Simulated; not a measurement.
Dissociation curve of ClLi, triplet (an excited spin state: the ground state is a singlet).

Levels of theory: ROMP2 = MP2 on ROHF/cc-pVDZ, frozen core run with an electronic-structure code; ROCCSD = CCSD on ROHF/cc-pVDZ, frozen core run with an electronic-structure code; ROCCSD(T) = CCSD(T) on ROHF/cc-pVDZ, frozen core run with an electronic-structure code; UMP2 = MP2 on UHF/cc-pVDZ, frozen core run with an electronic-structure code; UCCSD = CCSD on UHF/cc-pVDZ, frozen core; UCCSD(T) = CCSD(T) on UHF/cc-pVDZ, frozen core; ROCCSDT = CCSDT on ROHF/cc-pVDZ, frozen core; UCCSDT = CCSDT on UHF/cc-pVDZ, frozen core; UCCSDT(Q) = unnamed code with CCSDT(Q) on UHF/cc-pVDZ, frozen core; UKS-B3LYP = unrestricted B3LYP/cc-pVDZ; FCI = full CI/cc-pVDZ, frozen core.

All curves are set to zero at 4.57 Å and compared with full CI in the same basis at 4.57, 5.11, 5.72, 6.63, 7.81 Å.

Task: Which method stays most parallel to full CI over these points, and which least?

Result: UCCSDT(Q), ROCCSDT and UCCSDT have the smallest spread (tied at the digits shown) and UKS-B3LYP the largest. These points lie on the far tail of the curve, and every spread is below 0.1 kcal/mol. In order (kcal/mol): UCCSDT(Q) 0.00, ROCCSDT 0.00, UCCSDT 0.00, ROCCSD(T) 0.01, UCCSD(T) 0.01, ROCCSD 0.03, UCCSD 0.03, UMP2 0.06, ROMP2 0.06, UKS-B3LYP 0.09.

Errors against full CI at some of the points (kcal/mol):

| method | 5.72 Å | 6.63 Å | 7.81 Å |
|---|---|---|---|
| UCCSDT(Q) | 0.0 | 0.0 | 0.0 |
| ROCCSDT | 0.0 | 0.0 | 0.0 |
| UCCSDT | 0.0 | 0.0 | 0.0 |
| ROCCSD(T) | 0.0 | 0.0 | 0.0 |
| UCCSD(T) | 0.0 | 0.0 | 0.0 |
| ROCCSD | 0.0 | 0.0 | 0.0 |
| UCCSD | 0.0 | 0.0 | 0.0 |
| UMP2 | 0.0 | -0.1 | -0.1 |
| ROMP2 | 0.0 | -0.1 | -0.1 |
| UKS-B3LYP | 0.1 | 0.1 | 0.1 |
